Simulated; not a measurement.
The numbers below are computed, except where a source is named.
Species: Cm III. Configuration: [Hg] 5f9 6p5 (not the ground configuration).

Code: a radial shooting solver on a logarithmic mesh with Libxc functionals. Model: scalar-relativistic Kohn-Sham, SOGGA, spin-polarised, spherical densities, point nucleus; open shells are filled with parallel spins first (spin-orbit coupling, left out, can overturn this in heavy ions).

Energy parts (hartree):
part                       energy
total                 -31216.3403
kinetic                37500.1149
electron-nucleus      -79720.9849
Hartree                11506.6892
exchange-correlation    -502.1595

Orbitals (lengths in bohr, moments of r in powers of bohr):
| orbital | occ. | eigenvalue (hartree) | <1/r> |
|---|---|---|---|
| 1s up | 1 | -4738.904 | 133.3 |
| 1s down | 1 | -4738.902 | 133.3 |
| 2s up | 1 | -901.0683 | 31.42 |
| 2s down | 1 | -901.0668 | 31.42 |
| 2p up | 3 | -736.0316 | 25.51 |
| 2p down | 3 | -736.0298 | 25.51 |
| 3s up | 1 | -230.8724 | 11.52 |
| 3s down | 1 | -230.8520 | 11.52 |
| 3p up | 3 | -185.5701 | 9.877 |
| 3p down | 3 | -185.5486 | 9.878 |
| 3d up | 5 | -149.0533 | 9.117 |
| 3d down | 5 | -149.0361 | 9.117 |
| 4s up | 1 | -60.55310 | 5.040 |
| 4s down | 1 | -60.53838 | 5.039 |
| 4p up | 3 | -45.79472 | 4.375 |
| 4p down | 3 | -45.78172 | 4.375 |
| 4d up | 5 | -31.91190 | 3.951 |
| 4d down | 5 | -31.89755 | 3.951 |
| 4f up | 7 | -17.51770 | 3.612 |
| 4f down | 7 | -17.49670 | 3.613 |
| 5s up | 1 | -14.01632 | 2.303 |
| 5s down | 1 | -13.95063 | 2.309 |
| 5p up | 3 | -9.36989 | 1.969 |
| 5p down | 3 | -9.28602 | 1.974 |
| 5d up | 5 | -4.74916 | 1.641 |
| 5d down | 5 | -4.64692 | 1.647 |
| 6s up | 1 | -2.46702 | 0.9720 |
| 6s down | 1 | -2.34616 | 0.9669 |
| 6p up | 3 | -1.39152 | 0.7579 |
| 6p down | 2 | -1.29015 | 0.7451 |
| 5f up | 7 | -0.62456 | 1.047 |
| 7s up | 0 | -0.55657 | 0.3739 |
| 7s down | 0 | -0.52596 | 0.3613 |
| 5f down | 2 | -0.51202 | 1.031 |
| 6d up | 0 | -0.49946 | 0.4713 |
| 6d down | 0 | -0.44706 | 0.4424 |

The highest occupied level is 5f down at -13.933 eV. The configuration is held as typed, so some empty levels lie below it. The density falls to 0.001 e/bohr^3 at r = 3.69 bohr.

Timing: the run behind this needed 0.48 s (wall time) on one thread (processor not recorded).
